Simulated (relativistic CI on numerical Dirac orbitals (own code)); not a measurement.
**What each ingredient does to the levels of Db VI**

Base calculation: Dirac-Coulomb-Breit CI, separate exchange-only KLI orbitals for each configuration, model QED (radiative potential, 1s self-energy scaled to tabulated hydrogen-like ionisation energies), valence Slater integrals scaled by 0.85, P86 correlation energy added to each configuration.

CI space (outside the closed core [Xe] 4f14 5d10): 5f¹⁴6s²6p⁶, 5f¹⁴6s²6p⁵6d, 5f¹³6s²6p⁶6d, 5f¹³6s²6p⁶7s, 5f¹³6s²6p⁶5g, 5f¹⁴6s²6p⁵6f, 5f¹³6s²6p⁶7p, 5f¹⁴6s²6p⁵7s, 5f¹³6s²6p⁶8s, 5f¹³6s²6p⁶7d, 5f¹³6s²6p⁶6f, 5f¹⁴6s6p⁶6d, 5f¹⁴6s²6p⁵7p, 5f¹³6s²6p⁶8p, 5f¹³6s²6p⁶7f, 5f¹³6s²6p⁶9s, 5f¹³6s²6p⁶8d, 5f¹³6s²6p⁶9p, 5f¹⁴6s²6p⁵8s, 5f¹⁴6s²6p⁵7d, 5f¹⁴6s6p⁶6f. Double excitations out of closed p, d and f shells are left out; levels of such configurations are missing from the list, as are those of other unlisted configurations, and high levels can miss mixing partners.

The lowest level and the first level of each name with at least 55 % of one term (blank where a level has no safe partner in the second run):

```
            Level  Base (cm⁻¹)  Shift (cm⁻¹)
   5f¹⁴6s²6p⁶ ¹S0            0             0
5f¹³6s²6p⁶6d ³P°2       196138         +6939
5f¹³6s²6p⁶6d ³H°6       214346         +7519
5f¹³6s²6p⁶6d ³P°1       215244         +7481
5f¹³6s²6p⁶6d ³F°4       220034         +7530
5f¹³6s²6p⁶6d ³G°5       222444         +7631
5f¹³6s²6p⁶6d ³H°4       227775         +7739
5f¹³6s²6p⁶6d ³P°0       232396         +7317
5f¹³6s²6p⁶6d ¹P°1       235205         +7858
5f¹³6s²6p⁶6d ³G°3       235820         +7873
5f¹³6s²6p⁶6d ³D°1       240709         +8145
5f¹³6s²6p⁶7s ³F°4       245766        +10062
5f¹⁴6s²6p⁵6d ³P°0       258298          +330
5f¹⁴6s²6p⁵6d ³P°1       263823          -252
5f¹³6s²6p⁶7s ³F°2       271574        +12851
5f¹⁴6s²6p⁵6d ³F°4       279274          -349
5f¹⁴6s²6p⁵6d ¹D°2       282688          -935
5f¹⁴6s²6p⁵6d ³D°3       291590          -438
5f¹⁴6s²6p⁵7s ³P°2       308051           -71
 5f¹³6s²6p⁶7p ³D3       314069        +12433
 5f¹³6s²6p⁶7p ³G3       340261        +13418
 5f¹³6s²6p⁶7p ³G5       351724        +13138
```

At this charge configurations can still be misplaced by up to about 7 % of their energy. Levels and lines within the n = 5 or 6 shells can be off by up to 10 % or somewhat more, and those that change n by about 2 %, since core polarisation is missing. Levels that differ in their count of f electrons can be misplaced by several ten thousand cm⁻¹, since the correlation energy of f electrons is missing or only estimated; rates across such gaps can be off by orders of magnitude.

(1) One thing was changed in a second run, which moved the levels as shown. Which?
A. QED terms removed
B. valence Slater integrals scaled by 0.75
C. only the first 3 configurations
D. Slater integrals left unscaled
E. configuration mixing switched off
F. Breit term removed
G. one mean potential for all configurations

## Answers

(1) G. One mean potential for all configurations. One potential for all configurations removes the relaxation of the orbitals, which moves whole configurations and changes the integrals a little.

LS names give the leading component of a level, which can be under half, so a name can repeat, a term be missing and a line seem to break the LS rules.

Cost: of two timed runs behind this, the shorter took 0.92 s of wall time and the longer 3.2 s, on one thread of Intel Xeon Platinum 8488C (Sapphire Rapids). The hosts were shared with other jobs, which can slow a run.
